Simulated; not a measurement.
`FC(F)(F)C1=CC(C(F)(F)F)=[O+][Al-]([F])([Cl])[O]1` + `[OH][Al]([OH])[F]` → `[OH][Al-]1([F])[O]C(C(F)(F)F)=CC(C(F)(F)F)=[O+]1` + `[OH][Al]([F])[Cl]`  (substitution at a C–O bond)

Gas-phase electronic energies from the program, PBE0-D4/def2-TZVP geometries. CCSD(T)/CBS is the MP2 limit (def2-TZVPP, def2-QZVPP) plus CCSD(T) − MP2 in def2-TZVPP, frozen cores. This one scheme is used for every species. Functionals use def2-TZVPP. HSE06 is defined as in plane-wave codes. One conformer a species, not always the lowest.

`FC(F)(F)C1=CC(C(F)(F)F)=[O+][Al-]([F])([Cl])[O]1`:

Cartesian coordinates in Å:
```
F -2.806 0.790 2.059
C -2.049 1.283 1.100
F -2.819 1.581 0.052
F -1.485 2.412 1.531
C -0.956 0.290 0.674
C -0.081 0.681 -0.329
C 0.911 -0.184 -0.766
C 1.838 0.298 -1.895
F 2.726 -0.620 -2.219
F 2.478 1.402 -1.508
F 1.113 0.598 -2.973
O 1.136 -1.345 -0.328
Al 0.232 -2.176 1.018
F -0.571 -3.465 0.400
Cl 1.463 -2.387 2.684
O -0.950 -0.815 1.280
H -0.180 1.658 -0.779
```

`[OH][Al]([OH])[F]`:

Cartesian coordinates in Å:
```
O 0.319 -1.109 -1.116
Al 0.110 0.021 0.109
O -1.308 0.921 0.138
F 1.271 0.241 1.257
H 1.099 -1.654 -1.193
H -1.491 1.579 0.805
```

`[OH][Al-]1([F])[O]C(C(F)(F)F)=CC(C(F)(F)F)=[O+]1`:

Cartesian coordinates in Å:
```
O 1.594 1.100 2.650
Al 0.085 1.037 1.905
F -1.268 1.713 2.560
O 0.234 1.601 0.175
C 0.122 0.894 -0.861
C 0.328 1.676 -2.166
F 0.196 0.895 -3.235
F -0.565 2.655 -2.248
F 1.545 2.207 -2.182
C -0.162 -0.464 -0.904
C -0.355 -1.163 0.279
C -0.677 -2.663 0.240
F -0.729 -3.124 -1.008
F -1.852 -2.884 0.818
F 0.257 -3.340 0.898
O -0.296 -0.689 1.445
H 1.778 1.521 3.486
H -0.235 -0.972 -1.852
```

`[OH][Al]([F])[Cl]`:

Cartesian coordinates in Å:
```
O 0.003 0.988 0.843
Al 0.225 -0.381 -0.097
F 1.453 -1.391 0.280
Cl -0.991 -0.844 -1.714
H -0.690 1.627 0.688
```

Is it downhill or uphill in electronic energy at CCSD(T)/CBS, and by how much? (Best estimate.)

Computed: Downhill: ΔE = -1.0 kcal/mol.

What do these levels give: revPBE-D4, r2SCANh-D4, HSE06-D4, ωB97X-V, PBE0, HSE06, RPA@PBE/def2-TZVPP, HF/def2-SVP, HF/def2-TZVPP, CCSD(T)/def2-TZVPP, MP2/def2-QZVPP, HF/CBS(def2)? (An estimate is asked.)

Computed: revPBE-D4 -0.4, r2SCANh-D4 -1.0, HSE06-D4 -0.9, ωB97X-V -0.7, PBE0 -1.1, HSE06 -1.1, RPA@PBE/def2-TZVPP -0.7, HF/def2-SVP -2.3, HF/def2-TZVPP -1.7, CCSD(T)/def2-TZVPP -0.9, MP2/def2-QZVPP -0.6, HF/CBS(def2) -1.7 kcal/mol.

Largest T1 diagnostic among the species: 0.015.

At CCSD(T), def2-SVP lies −1.1 kcal/mol from the extrapolated value and def2-TZVPP +0.1 kcal/mol. Leaving LDA and LC-ωPBE aside and taking each functional with its dispersion term where it has one, the values, not all of them listed here, spread over 0.8 kcal/mol, from BHLYP-D4 to revPBE-D4.

Wall-clock times of runs on species here (5 to 18 atoms): revPBE-D4/def2-TZVPP single point (4 runs), 1.1 to 9 s each on 2 to 11 threads, plus one NVIDIA H100 GPU for 2 of the runs; BHLYP-D4/def2-TZVPP single point (4 runs), 1.6 to 3.9 s each on 2 to 11 threads, plus one NVIDIA H100 GPU for 2 of the runs; PBE0-D4/def2-TZVPP single point (4 runs), 1.6 to 6.5 s each on 2 to 11 threads, plus one NVIDIA H100 GPU for 2 of the runs; CCSD(T)/def2-SVP single point (4 runs), 1 to 7.5 s each on 2 to 11 threads, plus one NVIDIA H100 GPU for 2 of the runs; MP2/def2-QZVPP single point (3 runs), 6 to 11 s each on 2 to 11 threads, plus one NVIDIA H100 GPU for 2 of the runs; PBE0-D4/def2-TZVP vibrational analysis (2 runs), 35 to 79 s each on 2 threads. The processor was AMD EPYC 7R13 (where recorded). Some hosts were shared, and the program was a development build.
